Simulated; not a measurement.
Species: No XIV. Configuration: [Xe] 4f14 5d9 5f7 6s2 6p3 (not the ground configuration). All-electron calculation, scalar-relativistic Kohn-Sham, PBEsol, spin-polarised, spherical densities, finite nucleus; open shells are filled with parallel spins first (spin-orbit coupling, left out, can overturn this in heavy ions); Fermi nuclear charge, rms radius 5.9 fm (estimated from 0.836 A^(1/3) + 0.57 fm). Program: a radial shooting solver on a logarithmic mesh with Libxc functionals.

Radial electron density D(r) = 4 pi r^2 rho(r):

```
   r/bohr * D(r) (the largest magnitude, 207, reaches the edge; | marks zero)
0.0006522 |     *
0.0007532 |      *
0.0008699 |        *
 0.001005 |         *
 0.001151 |           *
 0.001329 |             *
 0.001535 |               *
 0.001773 |                  *
 0.002031 |                     *
 0.002346 |                        *
 0.002709 |                           *
 0.003129 |                              *
 0.003585 |                                *
  0.00414 |                                   *
 0.004781 |                                     *
 0.005521 |                                       *
 0.006326 |                                        *
 0.007306 |                                        *
 0.008437 |                                       *
 0.009744 |                                      *
  0.01116 |                                    *
  0.01289 |                                   *
  0.01489 |                                  *
   0.0172 |                                   *
   0.0197 |                                      *
  0.02275 |                                          *
  0.02628 |                                               *
  0.03035 |                                                    *
  0.03477 |                                                      *
  0.04015 |                                                     *
  0.04637 |                                                  *
  0.05355 |                                             *
  0.06135 |                                           *
  0.07085 |                                            *
  0.08183 |                                                *
   0.0945 |                                                    *
   0.1083 |                                                     *
    0.125 |                                                *
   0.1444 |                                        *
   0.1668 |                                   *
   0.1911 |                                   *
   0.2207 |                                      *
   0.2548 |                                        *
   0.2943 |                                   *
   0.3372 |                           *
   0.3894 |                  *
   0.4497 |              *
   0.5194 |             *
    0.595 |             *
   0.6872 |           *
   0.7936 |        *
   0.9166 |      *
     1.05 |    *
    1.213 |  *
    1.401 | *
    1.617 |*
    1.853 *
     2.14 *
    2.472 *
    2.854 *
     3.27 *
```

D(r) has 4 maxima, at r = 0.00685, 0.0362, 0.103, 0.247 bohr, and minima at 0.0145, 0.0639, 0.179 bohr, inside which lie 1.80, 10.64, 30.32 electrons.

The calculation behind this took 0.44 s (wall time) on one thread (processor not recorded).
